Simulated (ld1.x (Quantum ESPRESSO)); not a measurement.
## iron (Fe) PAW: all-electron and pseudo phase curves

- Element: iron (Fe)
- Generator: ld1.x (Quantum ESPRESSO) 7.5
- Type: PAW
- Functional: PBE
- Relativity: scalar-relativistic
- Frozen core: [Ne] 3s2
- Valence charge: 14
- Reference configuration: 3p6 3d6 4s0 4p0 (charge +2)
- Partial waves: 4s (bound, empty): rcut 1.65, rcutus 2.20 bohr; 4s channel at 1.5 Ry: rcut 1.65, rcutus 2.20 bohr; 3p (bound): rcut 1.30, rcutus 1.70 bohr; 4p (bound, empty): rcut 1.30, rcutus 1.70 bohr; 3d (bound): rcut 1.00, rcutus 1.05 bohr; 3d channel at -0.2 Ry: rcut 1.00, rcutus 1.05 bohr
- Local potential: all-electron potential smoothed inside 1.45 bohr (lloc = -2)
- Core correction: Bessel-smoothed model core inside 0.90 bohr
- Augmentation charge: BESSEL, radius 1.05 bohr

The phase is arctan(r·u′/u) with u = r·R(r), unwrapped; energies in Ry, scanned from -8 to 5 Ry. A pole is an energy at which the radial function vanishes at the test radius. The pseudo phase is shifted by a multiple of π to meet the all-electron one at the reference energy, and phase errors are pseudo minus all-electron; the curves can meet again beyond the range given. Levels narrower than the energy grid can be missing from the lists of poles.

Task: For each channel, where are the poles, and over which energies does the pseudopotential scatter like the atom?

Result:

```tsv
channel	radius (bohr)	reference energy (Ry)	poles, all-electron	poles, pseudo	unbroken range about the reference energy with phases within 0.05 rad	phase error 1 Ry above the reference energy (rad)
s	2.39	-1.48	0.89	0.89, 4.27	below 3.7	-0.000
p	2.39	-1.05	-5.74, 1.99	-5.74, 1.98	the whole range	-0.000
d	2.39	-1.89	-1.72, 3.81	-1.72, 3.81	the whole range	+0.000
```

Phases in the p channel:

```json
{"E (Ry)": "-8.00", "all-electron": "1.401", "pseudo": "1.401"}
{"E (Ry)": "-7.52", "all-electron": "1.393", "pseudo": "1.393"}
{"E (Ry)": "-7.04", "all-electron": "1.383", "pseudo": "1.383"}
{"E (Ry)": "-6.56", "all-electron": "1.369", "pseudo": "1.369"}
{"E (Ry)": "-6.08", "all-electron": "1.335", "pseudo": "1.335"}
{"E (Ry)": "-5.60", "all-electron": "-1.726", "pseudo": "-1.726"}
{"E (Ry)": "-5.12", "all-electron": "-1.778", "pseudo": "-1.778"}
{"E (Ry)": "-4.64", "all-electron": "-1.802", "pseudo": "-1.802"}
{"E (Ry)": "-4.16", "all-electron": "-1.825", "pseudo": "-1.825"}
{"E (Ry)": "-3.68", "all-electron": "-1.854", "pseudo": "-1.854"}
{"E (Ry)": "-3.20", "all-electron": "-1.892", "pseudo": "-1.892"}
{"E (Ry)": "-2.72", "all-electron": "-1.946", "pseudo": "-1.946"}
{"E (Ry)": "-2.24", "all-electron": "-2.031", "pseudo": "-2.031"}
{"E (Ry)": "-1.76", "all-electron": "-2.184", "pseudo": "-2.184"}
{"E (Ry)": "-1.28", "all-electron": "-2.518", "pseudo": "-2.518"}
{"E (Ry)": "-0.80", "all-electron": "-3.283", "pseudo": "-3.283"}
{"E (Ry)": "-0.32", "all-electron": "-4.042", "pseudo": "-4.042"}
{"E (Ry)": "0.16", "all-electron": "-4.373", "pseudo": "-4.373"}
{"E (Ry)": "0.64", "all-electron": "-4.527", "pseudo": "-4.527"}
{"E (Ry)": "1.12", "all-electron": "-4.615", "pseudo": "-4.616"}
{"E (Ry)": "1.60", "all-electron": "-4.675", "pseudo": "-4.675"}
{"E (Ry)": "2.08", "all-electron": "-4.720", "pseudo": "-4.721"}
{"E (Ry)": "2.56", "all-electron": "-4.758", "pseudo": "-4.760"}
{"E (Ry)": "3.04", "all-electron": "-4.795", "pseudo": "-4.796"}
{"E (Ry)": "3.52", "all-electron": "-4.832", "pseudo": "-4.834"}
{"E (Ry)": "4.00", "all-electron": "-4.874", "pseudo": "-4.878"}
{"E (Ry)": "4.48", "all-electron": "-4.928", "pseudo": "-4.934"}
{"E (Ry)": "4.96", "all-electron": "-5.006", "pseudo": "-5.017"}
```

Timing: the run behind this needed 0.74 s on one thread (processor not recorded).
